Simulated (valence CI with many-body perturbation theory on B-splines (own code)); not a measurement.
E1 line list for Rg6+

Computed by valence CI with perturbative core correlation (CI+MBPT): five valence electrons over a frozen Dirac-Fock core [Rn] 5f14, radial functions for each j: 7 s, 7 p, 8 d, 6 f, 4 g, 1 h, with the one-electron correlation potential Σ1 (screened to all orders), the two-electron term Σ2, the three-electron term Σ3, Breit, model QED; selected single and double excitations, second order for the rest, scaled by the run's own slope (own B-spline code, finite nucleus).

No measured spectrum was set against this ion. As an estimate, terms of the open shell hold to 2 to 4 % of their energy, and close levels can change places; different configurations can be misplaced against each other by 1,000 to 8,000 cm⁻¹. Among the levels kept, up to 1600 cm⁻¹ of a level comes from second order outside the variational space, and about a tenth of that is noise between levels of different J, which matters for small intervals. The start configuration was taken from a lighter ion of the sequence.

Lines 1 to 50 of 556 in falling wavelength, among levels below 261290 cm⁻¹, chosen from the strongest by gf and those to the six lowest levels. Wavelengths and rates use the calculated energies, so an error of 2000 cm⁻¹ moves a line at 135.4 nm by 2.7 % and its rate by three times that or more. Electric multipoles are in the length gauge, E1 and E2 with the static RPA response of the core. Weak lines are less certain than strong ones. Lines between different terms over intervals too small for the method are left out, as are lines whose strength nearly cancels. Where a level lies close to another of its J and parity, the split of strength between their lines is uncertain. The highest levels of a list are the least certain.

Levels are named by their leading jj configuration (3d3/2^4 stands for four electrons in 3d with j = 3/2), which in mixed levels can hold well under half, so a name can repeat and another be missing. Letters in brackets count levels of one name in rising energy.

| λ vac (nm) | Upper | Lower | A (s⁻¹) | log gf | Branch % |
| --- | --- | --- | --- | --- | --- |
| 135.4 | (6d3/2^2 6d5/2^2 7p1/2) J=9/2 [a] | (6d3/2^2 6d5/2^2 7s) J=7/2 [c] | 4.99e+07 | -0.86 | 2.4 |
| 131.1 | (6d3/2^3 6d5/2 7p1/2) J=3/2 [a] | (6d3/2^3 6d5/2 7s) J=1/2 | 1.01e+08 | -0.98 | 6.7 |
| 128.6 | (6d3/2^2 6d5/2 7s 7p1/2) J=11/2 | (6d3/2^2 6d5/2 7s^2) J=9/2 | 1.71e+08 | -0.29 | 4.0 |
| 128.5 | (6d3/2^2 6d5/2^2 7p1/2) J=7/2 [a] | (6d3/2^2 6d5/2^2 7s) J=5/2 [a] | 6.78e+07 | -0.87 | 2.6 |
| 128.1 | (6d3/2^2 6d5/2^2 7p1/2) J=3/2 [b] | (6d3/2^2 6d5/2^2 7s) J=1/2 [b] | 1.19e+08 | -0.93 | 5.9 |
| 127.9 | (6d3/2^3 7s 7p1/2) J=5/2 | (6d3/2^3 7s^2) J=3/2 | 1.70e+08 | -0.60 | 7.3 |
| 127.0 | (6d3/2^2 6d5/2^2 7p1/2) J=7/2 [e] | (6d3/2^2 6d5/2^2 7s) J=7/2 [e] | 5.23e+07 | -0.99 | 1.0 |
| 126.9 | (6d3/2^3 6d5/2 7p1/2) J=7/2 [a] | (6d3/2^3 6d5/2 7s) J=5/2 [b] | 1.34e+08 | -0.59 | 9.3 |
| 126.2 | (6d3/2^2 6d5/2 7s 7p1/2) J=11/2 | (6d5/2^4 7s) J=9/2 | 4.87e+07 | -0.86 | 1.2 |
| 125.5 | (6d3/2^2 6d5/2^2 7p1/2) J=9/2 [b] | (6d3/2^2 6d5/2^2 7s) J=7/2 [d] | 9.38e+07 | -0.65 | 2.6 |
| 125.0 | (6d3/2^2 6d5/2^2 7p1/2) J=7/2 [c] | (6d3/2^2 6d5/2^2 7s) J=5/2 [c] | 1.47e+08 | -0.56 | 4.1 |
| 124.9 | (6d3/2 6d5/2^3 7p1/2) J=5/2 [d] | (6d3/2 6d5/2^3 7s) J=3/2 [d] | 8.64e+07 | -0.92 | 1.3 |
| 124.9 | (6d3/2^3 6d5/2 7p1/2) J=5/2 [a] | (6d3/2^3 6d5/2 7s) J=3/2 [b] | 1.23e+08 | -0.76 | 10.4 |
| 124.8 | (6d3/2^2 6d5/2^2 7p1/2) J=9/2 [d] | (6d3/2^2 6d5/2^2 7s) J=7/2 [e] | 1.71e+08 | -0.40 | 3.8 |
| 123.9 | (6d3/2^3 6d5/2 7p1/2) J=9/2 | (6d3/2^3 6d5/2 7s) J=7/2 [b] | 2.15e+08 | -0.30 | 20.4 |
| 123.1 | (6d3/2^2 6d5/2^2 7p1/2) J=5/2 [d] | (6d3/2 6d5/2^4) J=3/2 [b] | 1.03e+08 | -0.85 | 2.8 |
| 122.6 | (6d3/2 6d5/2^3 7p1/2) J=5/2 [d] | (6d3/2 6d5/2^3 7s) J=5/2 [e] | 8.90e+07 | -0.92 | 1.4 |
| 122.0 | (6d3/2^2 6d5/2 7s 7p1/2) J=9/2 [b] | (6d3/2^2 6d5/2 7s^2) J=7/2 | 1.21e+08 | -0.57 | 1.5 |
| 121.6 | (6d3/2^2 6d5/2^2 7p1/2) J=9/2 [a] | (6d3/2^2 6d5/2^2 7s) J=7/2 [b] | 1.68e+08 | -0.43 | 8.1 |
| 121.5 | (6d3/2 6d5/2^3 7p1/2) J=5/2 [a] | (6d3/2 6d5/2^3 7s) J=5/2 [a] | 1.24e+08 | -0.78 | 2.7 |
| 121.0 | (6d3/2^3 7s 7p1/2) J=3/2 [b] | (6d3/2^3 7s^2) J=3/2 | 1.27e+08 | -0.95 | 1.9 |
| 120.7 | (6d3/2^2 6d5/2^2 7p1/2) J=13/2 | (6d3/2^2 6d5/2^2 7s) J=11/2 [b] | 3.84e+08 | 0.07 | 20.7 |
| 120.7 | (6d3/2^2 6d5/2^2 7p1/2) J=11/2 [a] | (6d3/2^2 6d5/2^2 7s) J=9/2 [b] | 2.84e+08 | -0.13 | 14.4 |
| 120.6 | (6d3/2^2 6d5/2 7s 7p1/2) J=5/2 [a] | (6d3/2 6d5/2^3 7s) J=3/2 [b] | 7.86e+07 | -0.99 | 1.4 |
| 120.5 | (6d3/2 6d5/2^3 7p1/2) J=11/2 [a] | (6d3/2 6d5/2^3 7s) J=9/2 [b] | 2.84e+08 | -0.13 | 7.6 |
| 120.4 | (6d3/2 6d5/2^3 7p1/2) J=9/2 [c] | (6d3/2 6d5/2^3 7s) J=7/2 [e] | 1.72e+08 | -0.43 | 2.6 |
| 120.4 | (6d3/2 6d5/2^3 7p1/2) J=7/2 [a] | (6d3/2 6d5/2^3 7s) J=5/2 [a] | 8.52e+07 | -0.83 | 1.9 |
| 120.3 | (6d3/2^2 6d5/2 7s 7p1/2) J=7/2 [b] | (6d3/2 6d5/2^3 7s) J=5/2 [e] | 5.77e+07 | -1.00 | 0.6 |
| 120.2 | (6d3/2^2 6d5/2^2 7p1/2) J=5/2 [a] | (6d3/2^2 6d5/2^2 7s) J=3/2 [a] | 1.23e+08 | -0.80 | 6.3 |
| 120.0 | (6d3/2^2 6d5/2^2 7p1/2) J=5/2 [c] | (6d3/2^2 6d5/2^2 7s) J=3/2 [c] | 1.46e+08 | -0.72 | 3.9 |
| 119.9 | (6d3/2^2 6d5/2 7s 7p1/2) J=5/2 [b] | (6d3/2^2 6d5/2 7s^2) J=5/2 [a] | 1.40e+08 | -0.74 | 1.4 |
| 119.9 | (6d3/2 6d5/2^3 7p1/2) J=5/2 [f] | (6d3/2 6d5/2^3 7s) J=3/2 [e] | 2.13e+08 | -0.56 | 4.0 |
| 119.5 | (6d3/2^3 6d5/2 7p1/2) J=9/2 | (6d3/2^2 6d5/2^3) J=9/2 [c] | 6.29e+07 | -0.87 | 6.0 |
| 119.2 | (6d3/2^2 6d5/2^2 7p1/2) J=7/2 [b] | (6d3/2^2 6d5/2^2 7s) J=5/2 [a] | 1.69e+08 | -0.54 | 4.3 |
| 119.1 | (6d3/2 6d5/2^3 7p1/2) J=7/2 [d] | (6d3/2 6d5/2^3 7s) J=5/2 [d] | 1.19e+08 | -0.69 | 1.3 |
| 118.9 | (6d3/2 6d5/2^3 7p1/2) J=7/2 [c] | (6d3/2 6d5/2^3 7s) J=5/2 [c] | 2.13e+08 | -0.44 | 4.7 |
| 118.8 | (6d3/2^2 6d5/2^2 7p1/2) J=9/2 [c] | (6d3/2^2 6d5/2^2 7s) J=7/2 [d] | 2.25e+08 | -0.32 | 5.6 |
| 118.5 | (6d3/2^2 6d5/2^2 7p1/2) J=3/2 [b] | (6d3/2^2 6d5/2^2 7s) J=3/2 [b] | 2.21e+08 | -0.73 | 10.9 |
| 118.3 | (6d3/2^2 6d5/2^2 7p1/2) J=3/2 [a] | (6d3/2^2 6d5/2^3) J=5/2 [e] | 2.42e+08 | -0.69 | 11.6 |
| 118.3 | (6d3/2^2 6d5/2^2 7p1/2) J=5/2 [d] | (6d3/2^2 6d5/2^2 7s) J=5/2 [c] | 1.11e+08 | -0.86 | 3.0 |
| 118.1 | (6d3/2^2 6d5/2 7s 7p1/2) J=5/2 [a] | (6d3/2 6d5/2^3 7s) J=5/2 [b] | 1.20e+08 | -0.82 | 2.1 |
| 118.0 | (6d3/2 6d5/2^3 7p1/2) J=9/2 [a] | (6d3/2 6d5/2^3 7s) J=7/2 [b] | 2.37e+08 | -0.31 | 6.4 |
| 117.9 | (6d3/2^2 6d5/2^2 7p1/2) J=5/2 [f] | (6d3/2^2 6d5/2^2 7s) J=3/2 [e] | 1.87e+08 | -0.63 | 4.4 |
| 117.9 | (6d3/2^2 6d5/2^2 7p1/2) J=5/2 [b] | (6d3/2^2 6d5/2^2 7s) J=5/2 [b] | 2.03e+08 | -0.60 | 4.3 |
| 117.6 | (6d3/2^4 7p1/2) J=1/2 | (6d3/2^4 7s) J=1/2 | 4.87e+08 | -0.70 | 47.4 |
| 117.5 | (6d3/2^2 6d5/2^2 7p1/2) J=5/2 [e] | (6d3/2^2 6d5/2^2 7s) J=5/2 [d] | 2.22e+08 | -0.56 | 4.5 |
| 117.3 | (6d3/2 6d5/2^3 7p1/2) J=5/2 [c] | (6d3/2 6d5/2^3 7s) J=5/2 [c] | 1.23e+08 | -0.82 | 1.9 |
| 117.2 | (6d3/2^2 6d5/2^2 7p1/2) J=7/2 [e] | (6d3/2 6d5/2^3 7s) J=7/2 [a] | 1.25e+08 | -0.69 | 2.3 |
| 117.0 | (6d3/2 6d5/2^3 7p1/2) J=5/2 [a] | (6d3/2^2 6d5/2^2 7s) J=7/2 [e] | 1.37e+08 | -0.77 | 3.0 |
| 116.9 | (6d3/2^3 6d5/2 7p1/2) J=7/2 [b] | (6d3/2^3 6d5/2 7s) J=5/2 [b] | 9.11e+07 | -0.83 | 2.0 |

Problem. How does gf follow from A for the line at 125.5 nm?

Solution. gf = 1.4992 × (2J+1)_upper × A / σ², with σ = 79691 cm⁻¹ and 2J+1 = 10: gf = 0.222.

Run time: the run behind this took 16 min (wall time) on one thread of Intel Xeon at 2.3 GHz. The host was shared, so the time is rough.
